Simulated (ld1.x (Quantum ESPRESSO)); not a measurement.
**Pseudopotential generation for berkelium: PAW, PBE, scalar-relativistic.**

* Element: Bk
* Generator: ld1.x (Quantum ESPRESSO) 7.5
* Type: PAW
* Functional: PBE
* Relativity: scalar-relativistic
* Frozen core: [Xe] 4f14 5d10
* Valence charge: 19
* Reference configuration: 5f9 6s2 6p6 6d0 7s2 7p0
* Partial waves: 6s (bound): rcut 1.70, rcutus 2.05 bohr; 7s (bound): rcut 1.70, rcutus 2.05 bohr; 6p (bound): rcut 2.80, rcutus 3.55 bohr; 7p (bound, empty): rcut 2.80, rcutus 3.55 bohr; 6d (bound, empty): rcut 3.65, rcutus 4.35 bohr; 6d channel at 0.55 Ry: rcut 3.65, rcutus 4.35 bohr; 5f (bound): rcut 0.95, rcutus 1.20 bohr; 5f channel at 0.5 Ry: rcut 0.95, rcutus 1.20 bohr
* Local potential: all-electron potential smoothed inside 3.15 bohr (lloc = -1)
* Core correction: a·sin(br)/r model core, default radius (ld1.x builds one for every PAW set, though the input has nlcc=.false.)
* Augmentation charge: BESSEL, radius 1.00 bohr

(1) Is the overlap operator S = 1 + Σ q|β⟩⟨β| positive definite (Bessel basis up to 400 Ry)?

Results:

(1) No: its lowest eigenvalue is -0.352, in the d channel, so the generalised eigenproblem breaks down once the basis is large enough.

Its largest configuration-test error is -2.2 meV (5f9 6s2 6p6 6d0 7s1 7p0). Test run stopped at test 2 of 7 (negative rho).

The ghost test of this file was not conclusive. Its overlap operator is not positive definite in a basis up to 400 Ry (lowest eigenvalue p -0.02, d -0.35), so the file is unfit for use: the generalised eigenproblem breaks down once the basis is large enough, and its test numbers describe a broken file.

Run time: the run behind this needed 4.2 s of wall time on one thread (processor not recorded).
